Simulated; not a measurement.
Reactions of ClFGaH₂N, SMILES `[NH2][Ga]([F])[Cl]`.

Computed with an electronic-structure code on PBE0-D4/def2-TZVP structures; ΔE is electronic, products minus reactants. CBS: MP2 limit from def2 TZ/QZ plus the TZ coupled-cluster correction, frozen cores. This one scheme is used for every species. For Br, Ga, Ti outer-core shells are correlated without core-valence functions, which leaves a few kJ/mol of doubt a bond. Scalar relativity is left out up to krypton. Each species was taken in one conformer, which may not be the lowest.

Order these by ΔE at CCSD(T)/CBS, lowest first. (Estimate.)
A. `[NH2][Ga]([F])[Cl]` + `CCCCC(C)(C)C` → `C[C](C)(C)[Ga]([F])[Cl]` + `CCCCN`
B. `[NH2][Ga]([F])[Cl]` + HCl → `[F][Ga]([Cl])[Cl]` + NH₃
C. `[NH2][Ga]([F])[Cl]` + `[SH][Ti]([SH])([Cl])[Cl]` → `[NH2][Ga]([F])[SH]` + `[SH][Ti]([Cl])([Cl])[Cl]`
D. `[NH2][Ga]([F])[Cl]` + `N[Si](F)(Cl)Cl` → `[NH2][Ga]([NH2])[F]` + `F[Si](Cl)(Cl)Cl`
E. `[NH2][Ga]([F])[Cl]` + `[SiH3]OB(Cl)Cl` → `[NH2][Ga]([F])[O][SiH3]` + `ClB(Cl)Cl`
F. `[NH2][Ga]([F])[Cl]` + `N[SiH](Cl)Br` → `[F][Ga]([Cl])[Br]` + `N[SiH](N)Cl`
G. `[NH2][Ga]([F])[Cl]` + `O[Si](F)(Cl)Br` → `[OH][Ga]([F])[Cl]` + `N[Si](F)(Cl)Br`
H. `[NH2][Ga]([F])[Cl]` + `O[Si]1(Cl)C=N1` → `[NH2][Ga]([Cl])[Cl]` + `O[Si]1(F)C=N1`

H (-77.3 kJ/mol), B (-60.0 kJ/mol), F (-44.9 kJ/mol), C (-26.7 kJ/mol), G (+30.7 kJ/mol), D (+55.8 kJ/mol), A (+92.2 kJ/mol), E (+101.5 kJ/mol).

Largest T1 diagnostic: 0.027, for `[SH][Ti]([SH])([Cl])[Cl]`, so its coupled-cluster energy is less sure.

Wall times of runs on species here (2 to 26 atoms): PBE0-D4/def2-TZVP relaxation (25 runs), 0.65 s to 2.7 min each on 2 to 6 threads, plus one NVIDIA H100 GPU for 2 of the runs; PBE0-D4/def2-TZVP vibrational analysis (22 runs), 1.5 s to 3.8 min each on 2 to 4 threads, plus one NVIDIA H100 GPU for one of the runs. They ran on various AMD EPYC, Arm Neoverse and Intel Xeon processors (where recorded). Some hosts and some GPUs were shared, and the program was a development build.
